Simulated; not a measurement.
`[CH3][GeH]1[CH]=[C]1O` → `C#C[CH](O)[GeH3]`  (isomerisation)

Computed with an electronic-structure code on PBE0-D4/def2-TZVP structures; ΔE is electronic, products minus reactants. CCSD(T)/CBS is the MP2 limit (def2-TZVPP, def2-QZVPP) plus CCSD(T) − MP2 in def2-TZVPP, frozen cores. For Ge outer-core shells are correlated without core-valence functions, which leaves a few kJ/mol of doubt a bond. Scalar relativity is left out up to krypton. Each species was taken in one conformer, which may not be the lowest.

```json
{"species": "`[CH3][GeH]1[CH]=[C]1O`", "SCS-MP2/def2-TZVPP energy (Eh)": "-2268.27585"}
{"species": "`C#C[CH](O)[GeH3]`", "SCS-MP2/def2-TZVPP energy (Eh)": "-2268.26441"}
```

Task: Work out ΔE.

Result: ΔE = (-2268.26441) − (-2268.27585) = 0.01144 Eh = +7.2 kcal/mol. CCSD(T)/CBS gives +9.1 kcal/mol.

Largest T1 diagnostic among the species: 0.012.

In def2-TZVPP, CCSD(T) changes the Hartree–Fock value by +6.2 kcal/mol (the triples alone add +1.1 kcal/mol) and MP2 changes it by +7.2 kcal/mol.

Wall-clock times of runs on species here (11 atoms): PBE0-D4/def2-TZVPP single point (2 runs), 3.3 to 3.4 s each; CCSD(T)/def2-TZVPP single point (2 runs), 4 to 4.1 min each. They ran on 4 threads of Arm Neoverse V1. The hosts were shared with other jobs. The program was a development build.
